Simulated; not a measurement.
The numbers below are computed, except where a source is named.
All-electron atom: Pa2+ in [Rn] 5f2 6d1.

Code: a radial shooting solver on a logarithmic mesh with Libxc functionals. Model: non-relativistic Kohn-Sham, r2SCAN, spin-polarised, spherical densities, point nucleus; open shells are filled with parallel spins first (spin-orbit coupling, left out, can overturn this in heavy ions); meta-GGA in the generalised Kohn-Sham scheme; relativity is left out, which matters for an element this heavy.

Energy parts (Ry):
part                        energy
total                  -50022.4016
kinetic                 50012.2566
electron-nucleus      -118584.6841
Hartree                 19405.6217
exchange-correlation     -855.5957

Orbitals (lengths in bohr, moments of r in powers of bohr; <r^-3> diverges for s and p1/2; r(max) is where P^2 peaks):
orbital	occ.	eigenvalue (Ry)	<1/r>	<r>	r(max)	<r^-3>
1s up	1	-7225.168	90.43	0.01662	0.01104	-
1s down	1	-7225.168	90.43	0.01662	0.01104	-
2s up	1	-1252.807	21.44	0.06958	0.05970	-
2s down	1	-1252.805	21.44	0.06958	0.05970	-
2p up	3	-1211.073	21.47	0.05870	0.04624	27180
2p down	3	-1211.072	21.47	0.05870	0.04624	27180
3s up	1	-315.6702	8.442	0.1733	0.1614	-
3s down	1	-315.6435	8.443	0.1733	0.1614	-
3p up	3	-295.3717	8.397	0.1645	0.1513	6147
3p down	3	-295.3477	8.398	0.1645	0.1513	6147
3d up	5	-257.5109	8.338	0.1427	0.1182	1114
3d down	5	-257.4936	8.339	0.1427	0.1182	1114
4s up	1	-80.11077	3.816	0.3703	0.3525	-
4s down	1	-80.10638	3.816	0.3703	0.3525	-
4p up	3	-70.73142	3.734	0.3702	0.3495	1577
4p down	3	-70.72563	3.733	0.3702	0.3495	1576
4d up	5	-53.30185	3.575	0.3675	0.3375	261.2
4d down	5	-53.29215	3.575	0.3675	0.3376	261.2
4f up	7	-29.30599	3.329	0.3562	0.2883	66.29
4f down	7	-29.28682	3.329	0.3562	0.2884	66.28
5s up	1	-18.21184	1.746	0.7722	0.7310	-
5s down	1	-18.11709	1.750	0.7710	0.7301	-
5p up	3	-14.61845	1.657	0.8067	0.7546	361.9
5p down	3	-14.51528	1.661	0.8053	0.7536	364.1
5d up	5	-8.37465	1.456	0.9025	0.8148	49.70
5d down	5	-8.25455	1.460	0.9007	0.8135	50.08
5f up	2	-1.52366	0.9716	1.359	1.033	6.040
5f down	0	-1.38497	0.9725	1.359	1.029	6.073
6s up	1	-3.54751	0.7460	1.724	1.577	-
6s down	1	-3.43922	0.7415	1.732	1.581	-
6p up	3	-2.54286	0.6633	1.925	1.727	58.70
6p down	3	-2.43882	0.6605	1.930	1.730	57.87
6d up	1	-1.10697	0.4782	2.646	2.238	5.007
6d down	0	-0.98728	0.4835	2.626	2.226	5.165
7s up	0	-0.89621	0.3129	4.020	3.706	-
7p up	0	-0.66993	0.2622	4.747	4.345	8.842

The highest occupied level is 6d up at -15.061 eV. The configuration is held as typed, so some empty levels lie below it. The density falls to 0.001 e/bohr^3 at r = 4.04 bohr.

The calculation behind this took 0.34 s of wall time on one thread (processor not recorded).
